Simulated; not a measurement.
## Molecular dynamics of BCl2H3OS

The input (input.yaml):

```yaml
crystal:
  periodic: [false, false, false]
  atoms:
    - { symbol: B, position_ang: [0.153638, 0.272566, 0.201291] }
    - { symbol: O, position_ang: [-0.078016, -0.163593, 1.639922] }
    - { symbol: H, position_ang: [-0.944793, -0.597473, 1.730947] }
    - { symbol: Cl, position_ang: [1.685761, -0.385573, -0.495716] }
    - { symbol: Cl, position_ang: [-1.361344, 0.078979, -0.799057] }
    - { symbol: S, position_ang: [0.310236, 2.26451, 0.778919] }
    - { symbol: H, position_ang: [1.63038, 2.215321, 1.100109] }
    - { symbol: H, position_ang: [-0.07066, 1.123065, 1.834488] }
basis:
  gaussian: { orbitals: cc-pVDZ }
hamiltonian:
  xc: b3lyp
  dispersion: d4
md:
  timestep: 0.5
  n_steps: 200
  ensemble: nve
  temperature: 100.0
  initial_velocities: maxwell_boltzmann
  seed: 8523
```

Launched with:

```bash
$ dft run input.yaml --threads 2 --pin off --max-ram 3072MiB --backend cpu --events-out ev --progress --plain --runs-dir out
```

It starts at the highest image of a converged band, a first-order saddle point between two minima.

Output, in part (step lines, the closing report, with atoms numbered from 0):

```
md step     0: t =     0.00 fs  T =   100.0 K  F+E_penalty+E_count = -38657.60032267 eV  E_kin = 0.077556 eV  conserved = -38657.52276667 eV  (26 SCF iters)
md step     1: t =     0.50 fs  T =    98.6 K  F+E_penalty+E_count = -38657.59919694 eV  E_kin = 0.076451 eV  conserved = -38657.52274611 eV  (24 SCF iters)
md step     2: t =     1.00 fs  T =    94.6 K  F+E_penalty+E_count = -38657.59607705 eV  E_kin = 0.073373 eV  conserved = -38657.52270434 eV  (24 SCF iters)
md step     3: t =     1.50 fs  T =    88.9 K  F+E_penalty+E_count = -38657.59159890 eV  E_kin = 0.068947 eV  conserved = -38657.52265211 eV  (24 SCF iters)
md step     4: t =     2.00 fs  T =    82.5 K  F+E_penalty+E_count = -38657.58656982 eV  E_kin = 0.063969 eV  conserved = -38657.52260117 eV  (24 SCF iters)
md step     5: t =     2.50 fs  T =    76.4 K  F+E_penalty+E_count = -38657.58178940 eV  E_kin = 0.059229 eV  conserved = -38657.52256046 eV  (25 SCF iters)
md step     6: t =     3.00 fs  T =    71.4 K  F+E_penalty+E_count = -38657.57790068 eV  E_kin = 0.055364 eV  conserved = -38657.52253638 eV  (25 SCF iters)
md step     7: t =     3.50 fs  T =    68.0 K  F+E_penalty+E_count = -38657.57528583 eV  E_kin = 0.052754 eV  conserved = -38657.52253201 eV  (25 SCF iters)
[... lines left out ...]
Total energy: -38657.85976123 eV, -1420.6501429868 hartree
Atom 0 at     0.201835     0.589418    -0.109068 Å, force     0.910697     1.540351     0.726671 eV/Å
Atom 1 at    -0.168105    -0.747517     1.958722 Å, force    -0.045031    -1.394225    -1.622305 eV/Å
Atom 2 at    -0.649790    -1.513574     1.527849 Å, force     0.671265     1.118855     0.746135 eV/Å
Atom 3 at     1.689088    -0.321285    -0.391140 Å, force    -0.114846    -0.360601    -0.216192 eV/Å
Atom 4 at    -1.374126     0.191483    -0.741008 Å, force    -0.500153    -0.437125    -0.349354 eV/Å
Atom 5 at     0.355644     2.332963     0.530001 Å, force    -0.370452    -0.520531    -0.161283 eV/Å
Atom 6 at     1.679229     2.350873     0.817211 Å, force     0.072255    -0.176018    -0.033334 eV/Å
Atom 7 at    -0.613238    -0.621012     2.786502 Å, force    -0.623735     0.229294     0.909662 eV/Å
Dipole moment:    -0.164522    -0.289719     0.427802 e Å
```

The steps, from the saved trajectory:

```csv
time (fs),T (K),potential energy less start (eV),conserved less start (meV/atom)
0.0,100,0.000,0.00
3.0,71,0.022,0.03
6.0,67,0.026,0.01
9.0,41,0.046,0.04
12.0,81,0.015,0.02
15.0,180,-0.062,0.05
18.0,350,-0.195,-0.12
21.0,404,-0.236,-0.08
24.0,382,-0.219,0.05
27.0,582,-0.375,-0.17
30.0,508,-0.315,0.13
33.0,477,-0.293,-0.01
36.0,469,-0.288,-0.14
39.0,358,-0.199,0.15
42.0,377,-0.214,0.01
45.0,502,-0.313,-0.15
48.0,518,-0.323,0.14
51.0,578,-0.371,-0.05
54.0,503,-0.314,-0.13
57.0,379,-0.215,0.12
60.0,380,-0.217,-0.01
63.0,424,-0.252,-0.13
66.0,361,-0.201,0.15
69.0,489,-0.302,-0.10
72.0,422,-0.251,-0.10
75.0,302,-0.156,0.10
78.0,332,-0.180,-0.06
81.0,406,-0.238,-0.11
84.0,374,-0.211,0.09
87.0,470,-0.288,-0.13
90.0,440,-0.264,-0.10
93.0,324,-0.173,0.03
96.0,305,-0.160,-0.08
99.0,370,-0.210,-0.09
```

All steps were run. The conserved energy stayed within 0.34 meV per atom of its start (net change -0.2 meV per atom), so the integration is sound. The kinetic energy rose, since the run started high on the potential surface and went downhill. It ends in pieces (BCl2HS + H2O), so much of that is their flight and rotation, not heat. A run of 0.1 ps of so small a system gives no equilibrium averages. The orbitals stay closed-shell, which can raise the energy where a bond breaks towards radicals; this wasn't checked here.

Between its relaxed ends the band would form B1–S6, O2–H8 and break S6–H8. These pairs go: B1–S6 2.08 → 1.86 Å, O2–H8 1.30 → 0.95 Å, S6–H8 1.60 → 3.84 Å. In the last frame they stand as after the step (other bonds may differ from the relaxed reactants and products). Also parted: B1–O2 1.52 → 2.49 Å. It ends as BCl2HS + H2O. Pairs count as bonded within 1.25 times the sum of covalent radii (0.12 Å more for H–H).

Last frame:

```xyz
8
Properties=species:S:1:pos:R:3
B 0.202 0.589 -0.109
O -0.168 -0.748 1.959
H -0.650 -1.514 1.528
Cl 1.689 -0.321 -0.391
Cl -1.374 0.192 -0.741
S 0.356 2.333 0.530
H 1.679 2.351 0.817
H -0.613 -0.621 2.787
```

Time of the run: 8.2 min on 2 threads of Arm Neoverse V2, on a shared host, peak memory 0.22 GiB.
